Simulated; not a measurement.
`[CH3][Al]([CH3])[CH2]Cl` + `CC(C)S` → `CC(C)[S][Al]([CH3])[CH3]` + `CCl`  (ligand exchange at the Al–C bond)

Computed with an electronic-structure code on PBE0-D4/def2-TZVP structures; ΔE is electronic, products minus reactants. CCSD(T)/CBS adds triple-zeta CCSD(T) − MP2 to the extrapolated MP2 energy (def2 sets, frozen cores). This one scheme is used for every species. Functionals use def2-TZVPP. Each species was taken in one conformer, which may not be the lowest. Close contacts that the SMILES don't draw, and that count in the energies: Cl···Al 2.50 Å in `[CH3][Al]([CH3])[CH2]Cl`.

```tsv
level	ΔE (kJ/mol)	difference from CCSD(T)/CBS
PBE-D4	-106.1	3.3
r2SCAN-D4	-106.4	3.0
PBE	-103.6	5.8
PBE0	-106.8	2.6
MP2/def2-TZVPP	-112.5	-3.1
SCS-MP2/def2-TZVPP	-110.9	-1.5
HF/def2-QZVPP	-114.2	-4.8
SCS-MP2/def2-QZVPP	-112.2	-2.8
HF/CBS(def2)	-114.1	-4.7
MP2/CBS(def2)	-114.3	-4.9
CCSD(T)/CBS	-109.4	0
```

Largest T1 diagnostic among the species: 0.010.

The D4 term adds −3.7 kJ/mol with B3LYP and −2.5 kJ/mol with PBE0; it sums over pairs of atoms, weighted by their polarisabilities, and B3LYP, whose exchange is more repulsive, gets the larger term. From PBE to PBE0 (25 % exact exchange), in def2-TZVPP and without D4, ΔE moves by −3.2 kJ/mol.

B3LYP here is the variant with VWN-RPA as its local correlation; programs differ in this.

CCSD(T)/CBS has its own doubt, a few kJ/mol and more with outer-core shells, so smaller differences from it don't rank the levels.

Wall-clock times of runs on species here (5 to 20 atoms): PBE0-D4/def2-TZVPP single point (4 runs), 1.3 to 3.3 s each on 2 to 4 threads, plus one NVIDIA H100 GPU for one of the runs; PBE0-D4/def2-TZVP vibrational analysis (2 runs), 16 to 93 s each on 2 to 4 threads. The processor was Arm Neoverse V2 (where recorded). Some hosts and some GPUs were shared with other jobs. The program was a development build.
